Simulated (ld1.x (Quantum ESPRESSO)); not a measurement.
## At (Z = 85): one change to a TM potential, before and after

astatine (At), norm-conserving Troullier–Martins (Kleinman–Bylander form), made with ld1.x (Quantum ESPRESSO) 7.5 (LDA (PZ), scalar-relativistic). Core [Xe] 4f14, reference 5d10 6s1.5 6p5.5. Waves: 6p (bound): rc 1.90 bohr; 5d (bound): rc 1.80 bohr; 6s (bound): rc 1.50 bohr. Local part: the s channel. Core correction: a·sin(br)/r model core, default radius (core density twice the valence density).

Change: wave 5d (bound): rc 1.80 bohr becomes 5d (bound): rc 2.18 bohr.

Cutoffs: the cutoffs (Ry, on a coarse ladder) from which the occupation-weighted sum of valence levels, in a spherical-Bessel basis at the reference potential, stays within 10 and 1 mRy of its value at 400 Ry; they do not see the model core or the augmentation charge, which bear on the density cutoff. Errors are all-electron minus pseudo energies relative to the spin-unpolarised reference configuration.

Problem. What does the change do?

Solution. The potential gets softer (70 Ry and 120 Ry → 60 Ry and 110 Ry); of the 9 tests that both files solve, the error grows in 0 and shrinks in 2 by more than 15 % and 0.3 meV (median size 2.2 → 2.2 meV); neither file shows a bound ghost. A larger radius leaves more room for a smooth pseudo-wave, so fewer plane waves are needed.

```tsv
quantity	base	changed
cutoff, loose	70 Ry	60 Ry
cutoff, tight	120 Ry	110 Ry
loose cutoff by channel (10 mRy a level)	p 12 Ry, d 50 Ry, s 35 Ry	p 12 Ry, d 45 Ry, s 35 Ry
bound ghosts	none	none
error for 5d10 6s2 6p5, meV [ΔE -6.45 eV]	+0.3	+0.3
error for 5d10 6s2 6p4, meV [ΔE 4.24 eV]	-6.1	-6.2
error for 5d10 6s2 6p3, meV [ΔE 23.21 eV]	-11	-11
error for 5d10 6s2 6p1, meV [ΔE 88.68 eV]	-17	-16
error for 5d10 6s1 6p5, meV [ΔE 17.89 eV]	-0.9	-1.0
error for 5d9 6s2 6p5, meV [ΔE 40.06 eV]	-137	-63
error for 5d10 6s2 6p5.3, meV [ΔE -8.18 eV]	+2.2	+2.2
error for 5d10 6s1.5 6p5.5 (spin-polarised), meV [ΔE -0.12 eV]	+1.3	+0.8
error for 5d10 6s2 6p5 (spin-polarised), meV [ΔE -6.56 eV]	+1.3	+1.1
```

Cost: of two timed runs behind this, the shorter needed 1.8 s of wall time and the longer 2.7 s, on one thread (processor not recorded).
